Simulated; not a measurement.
Species: Cd2+. Configuration: [Kr] 4d10.

Method: Dirac Kohn-Sham, BLYP, spin-unpolarised, spherical densities, finite nucleus; Fermi nuclear charge, rms radius 4.6087 fm; computed with a radial shooting solver on a logarithmic mesh with Libxc functionals.

Energy parts (eV):
part                       energy
total                 -152262.125
kinetic                159664.282
electron-nucleus      -368532.971
Hartree                 60819.694
exchange-correlation    -4213.130

Orbitals (lengths in bohr, moments of r in powers of bohr):
| orbital | occ. | eigenvalue (eV) | <1/r> | <r^4> | <r> | small-component weight |
|---|---|---|---|---|---|---|
| 1s1/2 | 2 | -26531.49 | 50.64 | 4.064e-06 | 0.03040 | 3.10e-02 |
| 2s1/2 | 2 | -3953.846 | 11.69 | 0.0007160 | 0.1313 | 6.51e-03 |
| 2p1/2 | 2 | -3682.601 | 11.68 | 0.0004645 | 0.1112 | 6.53e-03 |
| 2p3/2 | 4 | -3490.033 | 10.94 | 0.0005389 | 0.1164 | 6.25e-03 |
| 3s1/2 | 2 | -751.9755 | 4.104 | 0.03305 | 0.3582 | 1.85e-03 |
| 3p1/2 | 2 | -643.2427 | 4.011 | 0.03250 | 0.3495 | 1.79e-03 |
| 3p3/2 | 4 | -608.8624 | 3.831 | 0.03657 | 0.3605 | 1.72e-03 |
| 3d3/2 | 4 | -416.2742 | 3.671 | 0.03246 | 0.3327 | 1.60e-03 |
| 3d5/2 | 6 | -409.2870 | 3.624 | 0.03370 | 0.3362 | 1.58e-03 |
| 4s1/2 | 2 | -124.6485 | 1.583 | 1.153 | 0.8789 | 4.78e-04 |
| 4p1/2 | 2 | -89.7790 | 1.461 | 1.603 | 0.9385 | 4.19e-04 |
| 4p3/2 | 4 | -83.9298 | 1.403 | 1.832 | 0.9696 | 3.97e-04 |
| 4d3/2 | 4 | -30.7767 | 1.080 | 6.698 | 1.246 | 2.50e-04 |
| 4d5/2 | 6 | -30.0587 | 1.064 | 7.101 | 1.263 | 2.44e-04 |
| 5s1/2 | 0 | -21.5597 | 0.5164 | 72.28 | 2.479 | 6.54e-05 |
| 5p1/2 | 0 | -15.2211 | 0.4275 | 149.0 | 2.955 | 4.56e-05 |
| 5p3/2 | 0 | -14.7420 | 0.4147 | 165.3 | 3.038 | 4.36e-05 |

The highest occupied level is 4d5/2 at -30.059 eV. The electron density at the nucleus is 1.595e+05 e/bohr^3. For comparison, the ionisation energy in NIST's Atomic Spectra Database is 37.47 eV (measured). In exact Kohn-Sham theory the highest level is minus the ionisation energy, but local and semilocal functionals leave it too shallow, through self-interaction and a potential that decays too fast; potentials with the right tail come closer. The density falls to 0.001 e/bohr^3 at r = 3.26 bohr.

Run time: the run behind this took 0.1 s on one thread (processor not recorded).
